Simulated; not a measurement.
A set of 12 reactions (carbene extrusion), with CCSD(T)/CBS values in kJ/mol:

| reaction | ΔE |
| --- | --- |
| `CN[SiH](N)O` → `[CH2]` (triplet) + `N[SiH](N)O` | 392.7 |
| `CC(=N)C(C)=O` → `[CH2]` (triplet) + `CC(=N)C=O` | 474.3 |
| `CC1=CCS(=O)(=O)C1` → `O=S1(=O)CC=CC1` + `[CH2]` (triplet) | 453.9 |
| `[CH3][Ga]([F])[F]` → `[CH2]` (triplet) + `[F][GaH][F]` | 484.8 |
| `C[SiH](Cl)CCl` → `ClC[SiH2]Cl` + `[CH2]` (triplet) | 489.2 |
| `FC([SiH3])[SiH2][SiH3]` → `[CH]F` + `[SiH3][SiH2][SiH3]` | 355.3 |
| `C=CCC#N` → `C=CC#N` + `[CH2]` (triplet) | 437.3 |
| `C[C](F)(F)[GeH3]` → `F[C]F` + `[CH3][GeH3]` | 231.7 |
| `[SiH3][CH2][InH2]` → `[CH2]` (triplet) + `[SiH3][InH2]` | 442.6 |
| `CC[Si]Cl` → `C[Si]Cl` + `[CH2]` (triplet) | 423.9 |
| `CC(S)N[SiH3]` → `[CH2]` (triplet) + `[SiH3]NCS` | 454.1 |
| `C[NH][GaH][CH2]F` → `[CH2]` (triplet) + `[NH2][GaH][CH2]F` | 396.5 |

Isolated molecules relaxed with PBE0-D4/def2-TZVP; ΔE leaves out vibrations. CCSD(T)/CBS is the MP2 limit (def2-TZVPP, def2-QZVPP) plus CCSD(T) − MP2 in def2-TZVPP, frozen cores. This one scheme is used for every species. Functionals use def2-TZVPP. B3LYP here is the variant with VWN-RPA as its local correlation; programs differ in this. Triplets are unrestricted, without spin–orbit coupling. def2 core potentials past Kr. For Ga, Ge, In outer-core shells are correlated without core-valence functions, which leaves a few kJ/mol of doubt a bond. Scalar relativity is left out up to krypton. Each species was taken in one conformer, which may not be the lowest.

**Question.** Give the mean, mean absolute and largest difference (level minus CCSD(T)/CBS, kJ/mol) for: ωB97X-V, ωB97M-V, PBE, r2SCAN, B3LYP, HF/def2-TZVPP, MP2/def2-TZVPP, SCS-MP2/def2-TZVPP, CCSD/def2-TZVPP, CCSD(T)/def2-TZVPP, HF/def2-QZVPP, MP2/def2-QZVPP, HF/CBS(def2), CCSD/CBS(def2). (An estimate is asked.)

**Answer.** The program gave:
| level | mean | mean absolute | largest |
| --- | --- | --- | --- |
| ωB97X-V | 8.7 | 8.7 | 14.3 |
| ωB97M-V | 1.4 | 3.2 | -5.4 |
| PBE | -2.2 | 3.4 | -16.2 |
| r2SCAN | -19.0 | 23.2 | -32.8 |
| B3LYP | -18.8 | 18.8 | -29.2 |
| HF/def2-TZVPP | -132.9 | 132.9 | -157.2 |
| MP2/def2-TZVPP | 4.7 | 4.7 | 22.5 |
| SCS-MP2/def2-TZVPP | 1.7 | 2.6 | 5.1 |
| CCSD/def2-TZVPP | -21.2 | 21.2 | -25.9 |
| CCSD(T)/def2-TZVPP | -11.2 | 11.2 | -14.6 |
| HF/def2-QZVPP | -133.0 | 133.0 | -156.9 |
| MP2/def2-QZVPP | 11.1 | 11.1 | 27.5 |
| HF/CBS(def2) | -133.0 | 133.0 | -157.1 |
| CCSD/CBS(def2) | -9.9 | 9.9 | -13.0 |

The largest T1 diagnostic in the set is 0.018, for `[CH]F` (customary mark 0.02).

CCSD(T)/CBS is a level of theory with its own doubt, and the functionals carry their triple-zeta basis error, so these figures describe this set and don't rank the functionals.

Wall times of runs on species here (3 to 16 atoms): PBE0-D4/def2-TZVPP single point (27 runs), 0.5 to 11 s each on 2 to 4 threads, plus one NVIDIA H100 GPU for 3 of the runs; wB97M-V/def2-TZVPP single point (27 runs), 1.6 to 23 s each on 2 to 4 threads, plus one NVIDIA H100 GPU for 3 of the runs; MP2/def2-QZVPP single point (23 runs), 3.9 to 48 s each on 2 to 4 threads, plus one NVIDIA H100 GPU for 3 of the runs; PBE0-D4/def2-TZVP vibrational analysis (18 runs), 1.9 s to 5.5 min each on 2 to 4 threads, plus one NVIDIA H100 GPU for one of the runs. They ran on various AMD EPYC, Arm Neoverse and Intel Xeon processors (where recorded). Some hosts and some GPUs were shared with other jobs. The program was a development build.
